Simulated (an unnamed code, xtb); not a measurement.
One start relaxed at several levels (xtb for GFN2-xTB, else the unnamed code in def2-TZVP with def2 ECPs; the unnamed code runs restricted): ZrI4, start shape: seesaw.

```xyz
5

Zr     0.5647    -0.3440     0.0737
I      1.5927     1.8351     2.3674
I     -0.4633    -2.5231    -2.2199
I      0.3891     2.1033    -2.1726
I     -2.0832    -1.0713     1.9515
```
Charge 0, spin multiplicity 1.

Bonds are judged by distance (1.2 times the sum of covalent radii, 1.32 for bridging hydrogen, 1.5 where pieces are held stiffly; atoms across a flat four-ring of two O, N, S or halogen bridges, and doubly bridged s-block atoms, are not joined).

```
level       first stationary point  lowering from it (kcal/mol)          final structure  point group  I–Zr bonds (Å)  lowest mode (cm⁻¹)  rough cost (core-s, shared machine)
----------  ----------------------  ---------------------------  -----------------------  -----------  --------------  ------------------  -----------------------------------
GFN2-xTB                   minimum                          0.0  same bonds, tetrahedral           Td           2.792                  31                                    -
PBE-D3(BJ)                 minimum                          0.0  same bonds, tetrahedral           Td           2.690                  42                                  200
```
